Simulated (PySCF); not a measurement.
Intended: Br2Ga (SMILES [Br][Ga+][Br]), charge +1, singlet, geometry from GFN2-xTB (such geometries of metal compounds can be far from the true shape), HF/pcseg-1 (PySCF).

Here is a job for PySCF.
```python
from pyscf import gto, scf

mol = gto.M(
    atom='''
Ga    0.000000    0.000000    0.000000
Br    0.000000    0.000000    2.292576
Br   -0.000000   -0.000000   -2.292576
''',
    basis='pcseg-1',
    charge=1,
    spin=1,
    verbose=4,
)

mf = scf.RHF(mol)
mf.kernel()
mf.analyze()
```

Output, abridged:

```
Traceback (most recent call last):
  File "input.py", line 3, in <module>
  File "site-packages/pyscf/gto/mole.py", line 119, in M
  File "site-packages/pyscf/gto/mole.py", line 2604, in build
  File "site-packages/pyscf/gto/mole.py", line 2392, in nelec
RuntimeError: Electron number 100 and spin 1 are not consistent
Note mol.spin = 2S = Nalpha - Nbeta, not 2S+1
```

Q: Diagnose this run.

A: spin was given the multiplicity 2S+1, but PySCF reads 2S. The program stops before any SCF cycle: `RuntimeError: Electron number 100 and spin 1 are not consistent`. Mend: spin=0.
```diff
     charge=1,
-    spin=1,
+    spin=0,
 )
```
The mended run converges to -7066.98033 Eh.
